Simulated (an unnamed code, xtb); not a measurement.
One start, two levels: GeF2(CH3)2, start shape: square planar, trans C/F, C/F.

```xyz
11

Ge    -0.6375     0.5775    -0.2629
F     -0.7284     1.8442    -1.4256
F     -2.2725     0.8741     0.1881
C     -0.5369    -0.8252     1.0246
H     -0.8352    -1.7659     0.5618
H      0.4860    -0.9096     1.3914
H     -1.2039    -0.6030     1.8575
C      1.1730     0.2490    -0.7623
H      1.8360     0.8594    -0.1491
H      1.4067    -0.8048    -0.6109
H      1.3127     0.5044    -1.8126
```
Charge 0, spin multiplicity 1.

With GFN2-xTB as run in xtb the first stationary point (minimum) lies 53.2 kcal/mol below the start; the intended bonds are there, in a shape that is four-coordinate with largest angles of 129° and 106°; point group C2 (a slight methyl twist away from C2v).

### Question
What does PBE0/def2-TZVP, restricted in the unnamed code give from the same start?

### Answer
The same connectivity: the first stationary point (minimum) lies 68.3 kcal/mol below the start; the intended bonds are there, in a shape that is four-coordinate with largest angles of 121° and 108°; point group C2v.
Distances (Å): Ge1–F2 1.737, Ge1–F3 1.737, Ge1–C4 1.927, Ge1–C8 1.927, C4–H5 1.091, C4–H6 1.091, C4–H7 1.090, C8–H9 1.091, C8–H10 1.091, C8–H11 1.090; angles (°): F2–Ge1–F3 103.6, F2–Ge1–C4 107.6, F2–Ge1–C8 107.6, F3–Ge1–C4 107.6, F3–Ge1–C8 107.6, C4–Ge1–C8 121.4, Ge1–C4–H5 110.3, Ge1–C4–H6 110.3, Ge1–C4–H7 108.9, H5–C4–H6 109.2, H5–C4–H7 109.1, H6–C4–H7 109.1, Ge1–C8–H9 110.3, Ge1–C8–H10 110.3 (the first ones only).  Bonds are judged by distance (1.2 times the sum of covalent radii, 1.32 for bridging hydrogen, 1.5 where pieces are held stiffly; atoms across a flat four-ring of two O, N, S or halogen bridges, and doubly bridged s-block atoms, are not joined).
